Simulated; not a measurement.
Exchange energies: the exact (Fock) value of the Kohn-Sham orbitals and density-functional approximations, as 100 (|E| - |E exact|)/|E exact|, negative where the magnitude is too small. Species: Ba+ [Xe] 6s1; Bi [Hg] 6p3; Re45+ [Ar] 3d10 4s2; Cn [Rn] 5f14 6d10 7s2; He [He]. Calculated with a radial shooting solver on a logarithmic mesh with Libxc functionals: non-relativistic Kohn-Sham, r2SCAN, spin-polarised, spherical densities, point nucleus; meta-GGA in the generalised Kohn-Sham scheme. Every spin shell is full or empty, so the densities are truly spherical. Functionals are evaluated on that one density, not self-consistently.

| functional | Ba+ | Bi | Re45+ | Cn | He |
|---|---|---|---|---|---|
| exact (hartree) | -188.988 | -366.194 | -227.683 | -595.326 | -1.02091 |
| LDA | -4.67 | -3.77 | -5.17 | -3.29 | -13.71 |
| revPBE | -0.31 | -0.29 | -0.32 | -0.30 | +0.51 |
| RPBE | -0.26 | -0.25 | -0.26 | -0.27 | +0.77 |
| PW86 | -0.25 | -0.43 | -0.27 | -0.53 | +0.95 |
| WC | -0.84 | -0.64 | -1.01 | -0.57 | -3.08 |
| AM05 | -4.37 | -3.58 | -4.72 | -3.15 | -10.46 |
| B86b | -0.03 | -0.03 | -0.08 | -0.06 | +0.01 |
| G96 | +0.34 | +0.44 | +0.28 | +0.44 | +0.47 |
| TPSS | -0.34 | -0.46 | -0.40 | -0.53 | +0.57 |
| revTPSS | -0.95 | -0.92 | -1.04 | -0.90 | +0.50 |
| SCAN | +0.13 | +0.03 | +0.06 | -0.06 | +0.59 |
| r2SCAN | -0.14 | -0.20 | -0.22 | -0.27 | +0.59 |

Time and hardware: 5 timed runs behind this took 0.12 to 0.55 s of wall time each (median 0.35 s), on one thread (processor not recorded).
